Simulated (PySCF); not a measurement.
# Atomic charges by several schemes

Compound: C3H13NSi3.
Cartesian coordinates in Å at the GFN2-xTB level; atoms count from 1:
```
atom  x, y, z in Å
C1    -2.465    2.399    0.525
C2    -2.456    1.112    0.221
Si3   -0.951    0.178   -0.423
N4    -1.596   -1.264   -1.117
C5     0.204   -0.374    0.984
Si6    1.718   -1.392    0.453
Si7    3.111   -0.228   -0.971
H8    -1.586    3.013    0.408
H9    -3.341    2.906    0.903
H10   -3.370    0.547    0.360
H11   -0.192    1.049   -1.344
H12   -0.962   -2.004   -1.367
H13   -2.322   -1.187   -1.811
H14   -0.373   -0.950    1.707
H15    0.547    0.515    1.514
H16    2.413   -1.826    1.679
H17    1.233   -2.643   -0.161
H18    2.919    1.225   -0.920
H19    4.530   -0.456   -0.676
H20    2.935   -0.610   -2.377
```

Density: PBE0/pcSseg-1 (PySCF); schemes: Mulliken, IAO, Hirshfeld and ESP-fitted. One conformer (not necessarily the lowest) at the GFN2-xTB geometry, without solvent, vibrations or thermal averaging.

Tabulate the Mulliken, IAO, Hirshfeld and ESP-fitted charges.

In e; atoms taken as equivalent share a row and are averaged (×n: the atom named and its like, n in all):

```
       atom                  environment  Mulliken     IAO  Hirshfeld  ESP-fitted
         C1         terminal =CH2 carbon    -0.154  -0.277     -0.086      -0.406
         C2             alkene CH carbon    -0.503  -0.431     -0.141      -0.265
        Si3                  SiH silicon    +0.954  +1.034     +0.383      +0.691
         N4       silicon-bound nitrogen    -0.631  -0.843     -0.317      -1.020
         C5  sp3 carbon bound to silicon    -0.845  -0.821     -0.249      -0.558
        Si6                 SiH2 silicon    +0.279  +0.454     +0.247      +0.382
        Si7                 SiH3 silicon    +0.172  +0.266     +0.207      +0.104
         H8             vinylic hydrogen    +0.113  +0.141     +0.044      +0.180
         H9             vinylic hydrogen    +0.118  +0.148     +0.047      +0.182
        H10             vinylic hydrogen    +0.125  +0.153     +0.041      +0.167
        H11                Si–H hydrogen    -0.105  -0.175     -0.096      -0.150
    H12/H13                 N–H hydrogen    +0.193  +0.261     +0.112      +0.380
        H14           methylene hydrogen    +0.178  +0.169     +0.045      +0.170
        H15           methylene hydrogen    +0.169  +0.162     +0.039      +0.146
        H16                Si–H hydrogen    -0.039  -0.101     -0.079      -0.114
        H17                Si–H hydrogen    -0.052  -0.115     -0.080      -0.105
H18/H19/H20                Si–H hydrogen    -0.054  -0.095     -0.075      -0.055
```

Mean size of the charges over all atoms: IAO 0.305 e, ESP-fitted 0.278 e, Mulliken 0.249 e, Hirshfeld 0.128 e. Each set sums to the total charge, 0, to within 0.001 e. The IAO scheme counts the electrons in orthogonalised intrinsic atomic orbitals, a minimal basis polarised so that it spans the occupied orbitals exactly. The Hirshfeld scheme divides the density at each point in proportion to the densities of the neutral, spherically averaged free atoms.

Lowest charge. The schemes don't all agree: Mulliken C5 (-0.845); IAO N4 (-0.843); Hirshfeld N4 (-0.317); ESP-fitted N4 (-1.020).

Highest charge. All schemes agree: Mulliken Si3 (+0.954); IAO Si3 (+1.034); Hirshfeld Si3 (+0.383); ESP-fitted Si3 (+0.691).

How many electrons does the Hirshfeld scheme count on C5?

Z − q = 6 − (-0.249) ≈ 6.250.

Sum the charges by element, for elements with more than one atom.

```csv
element,atoms,Mulliken,IAO,Hirshfeld,ESP-fitted
C,3,-1.502,-1.528,-0.477,-1.229
Si,3,+1.404,+1.754,+0.836,+1.176
H,13,+0.729,+0.617,-0.042,+1.072
```

How closely do the schemes follow one another over all atoms?

Correlation coefficient and root-mean-square difference: Mulliken with IAO 0.98, 0.084 e; IAO with Hirshfeld 0.97, 0.256 e; IAO with ESP-fitted 0.95, 0.129 e; Mulliken with Hirshfeld 0.92, 0.222 e; Hirshfeld with ESP-fitted 0.92, 0.230 e; Mulliken with ESP-fitted 0.90, 0.163 e.

Time and hardware: the PBE0/pcSseg-1 NMR shielding run behind this (20 atoms in its input) took 2.1 min on one thread of Intel Xeon at 2.5 GHz, with a peak memory of 0.91 GiB. The host was shared, so the time is rough.
